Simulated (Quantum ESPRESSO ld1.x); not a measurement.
U II, configuration [Rn] 5f3 7s2.

Method: scalar-relativistic Kohn-Sham, LDA (Slater exchange, Perdew-Zunger correlation), spin-polarised, spherical densities, point nucleus; open shells are filled with parallel spins first; computed with ld1.x of Quantum ESPRESSO 7.5.

Energy parts (eV):
total: -760965.0
kinetic: 895913.6
electron-nucleus: -1927047.9
Hartree: 282628.0
exchange-correlation: -12458.7

Orbitals (lengths in bohr, moments of r in powers of bohr; r(90%) holds 90 % of the orbital's charge):
orbital	occ.	eigenvalue (eV)	<r^2>	<1/r>	r(90%)	<r^4>
1s down	1	-116032	0.0002615	123.0	0.0253	1.955e-07
1s up	1	-116032	0.0002615	123.0	0.0253	1.955e-07
2s up	1	-21702.2	0.003909	28.96	0.0895	0.00002679
2s down	1	-21702.2	0.003909	28.96	0.0895	0.00002679
2p up	3	-18025.8	0.003498	24.15	0.0874	0.00002443
2p down	3	-18025.8	0.003498	24.15	0.0874	0.00002443
3s up	1	-5484.60	0.02505	10.67	0.217	0.0009461
3s down	1	-5484.36	0.02505	10.67	0.217	0.0009461
3p up	3	-4464.77	0.02688	9.315	0.228	0.001130
3p down	3	-4464.51	0.02688	9.315	0.228	0.001130
3d up	5	-3581.84	0.02237	8.646	0.214	0.0008718
3d down	5	-3581.64	0.02237	8.646	0.214	0.0008718
4s up	1	-1402.26	0.1157	4.656	0.458	0.01916
4s down	1	-1402.07	0.1157	4.656	0.458	0.01916
4p up	3	-1069.25	0.1353	4.091	0.498	0.02667
4p down	3	-1069.07	0.1353	4.091	0.498	0.02667
4d up	5	-735.003	0.1476	3.696	0.530	0.03355
4d down	5	-734.815	0.1476	3.696	0.530	0.03353
4f up	7	-380.481	0.1473	3.353	0.550	0.03880
4f down	7	-380.215	0.1473	3.353	0.550	0.03872
5s up	1	-318.085	0.4970	2.100	0.941	0.3464
5s down	1	-317.216	0.4959	2.103	0.940	0.3448
5p up	3	-214.997	0.6342	1.809	1.07	0.5749
5p down	3	-213.874	0.6324	1.812	1.07	0.5716
5d up	5	-106.983	0.8883	1.497	1.29	1.194
5d down	5	-105.590	0.8855	1.500	1.29	1.188
6s up	1	-56.1866	2.395	0.9001	2.08	8.207
6s down	1	-54.6980	2.415	0.8961	2.09	8.373
6p up	3	-31.2228	3.645	0.7179	2.59	19.75
6p down	3	-30.0495	3.715	0.7106	2.62	20.63
5f up	3	-11.4451	2.585	0.9251	2.35	14.87
7s up	1	-10.2688	14.78	0.3449	5.21	317.1
5f down	0	-10.0279	2.740	0.9126	2.43	17.60
7s down	1	-10.0077	15.22	0.3392	5.29	336.3

The highest occupied level is 7s down at -10.008 eV. The configuration is held as typed, so some empty levels lie below it. Spin moment in Bohr magnetons: 3.

Time and hardware: the run behind this took 0.99 s (wall time) on one thread (processor not recorded).
